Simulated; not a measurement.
Reactions of `N=C(Cl)[SeH]`.

Computed with an electronic-structure code on PBE0-D4/def2-TZVP structures; ΔE is electronic, products minus reactants. CCSD(T)/CBS is the MP2 limit (def2-TZVPP, def2-QZVPP) plus CCSD(T) − MP2 in def2-TZVPP, frozen cores. This one scheme is used for every species, atoms too. Functionals use def2-TZVPP. B3LYP here is the variant with VWN-RPA as its local correlation; programs differ in this. No spin–orbit coupling; open shells (•) take unrestricted orbitals. Spin–orbit coupling would lower the free atoms: a little for C, Cl; clearly for Se. Bonds to Se are less sure, by a few kJ/mol each and by 10 to 20 or more in all where they break to atoms, as the def2 sets lack core-valence functions. Scalar relativity is left out up to krypton. One conformer a species, not always the lowest. Close contacts that the SMILES don't draw, and that count in the energies: Se···Al 2.72 Å in `[OH][AlH][CH2][SeH]`.

```json
{"reaction": "`N=C(Cl)[SeH]` + `C=CCN` → `C=C([SeH])CN` + `N=CCl`", "CCSD(T)/CBS(def2) (eV)": "-0.14"}
{"reaction": "`N=C(Cl)[SeH]` + H₂ → `N=CCl` + H₂Se", "CCSD(T)/CBS(def2) (eV)": "-0.57"}
{"reaction": "`N=C(Cl)[SeH]` + `[CH3][AlH][OH]` → `[OH][AlH][CH2][SeH]` + `N=CCl`", "CCSD(T)/CBS(def2) (eV)": "?"}
{"reaction": "`N=C(Cl)[SeH]` + `[SiH3]Cl` → `N=C([SeH])[SiH2]Cl` + HCl", "CCSD(T)/CBS(def2) (eV)": "-0.58"}
{"reaction": "`N=C(Cl)[SeH]` + `O[SiH]1CN1` → `O[Si]1([SeH])CN1` + `N=CCl`", "CCSD(T)/CBS(def2) (eV)": "?"}
{"reaction": "`N=C(Cl)[SeH]` → C• + Cl• + 2 H• + N• + Se•", "CCSD(T)/CBS(def2) (eV)": "20.17"}
{"reaction": "`N=C(Cl)[SeH]` + `CCO` → `CC(O)[SeH]` + `N=CCl`", "CCSD(T)/CBS(def2) (eV)": "0.06"}
{"reaction": "`N=C(Cl)[SeH]` + NH₃ → `N=C(N)[SeH]` + HCl", "CCSD(T)/CBS(def2) (eV)": "-0.44"}
{"reaction": "`N=C(Cl)[SeH]` + `C=C=N` → `C=C=NC(=N)Cl` + H₂Se", "CCSD(T)/CBS(def2) (eV)": "?"}
{"reaction": "`N=C(Cl)[SeH]` + `CO[SiH3]` → `CO[SiH2][SeH]` + `N=CCl`", "CCSD(T)/CBS(def2) (eV)": "-1.08"}
```

(1) Fill in the missing values. (Estimate.)

Largest T1 diagnostic: 0.015, for `C=C=N`.

Results:

(1) The program gave: `N=C(Cl)[SeH]` + `[CH3][AlH][OH]` → `[OH][AlH][CH2][SeH]` + `N=CCl`: -0.01 eV; `N=C(Cl)[SeH]` + `O[SiH]1CN1` → `O[Si]1([SeH])CN1` + `N=CCl`: -1.00 eV; `N=C(Cl)[SeH]` + `C=C=N` → `C=C=NC(=N)Cl` + H₂Se: -0.02 eV.

Wall times of runs on species here (2 to 12 atoms): PBE0-D4/def2-TZVPP single point (21 runs), 0.05 to 5 s each; CCSD(T)/def2-QZVPP single point (6 runs), 0.15 to 54 s each; PBE0-D4/def2-TZVP relaxation (21 runs), 0.15 to 78 s each; MP2/def2-QZVPP single point (14 runs), 14 to 46 s each; CCSD(T)/def2-TZVPP single point (21 runs), 0.1 s to 7.2 min each; PBE0-D4/def2-TZVP vibrational analysis (17 runs), 0.15 s to 2.5 min each. They ran on 2 to 4 threads of various AMD EPYC and Arm Neoverse processors (where recorded). Some hosts were shared with other jobs. The program was a development build.
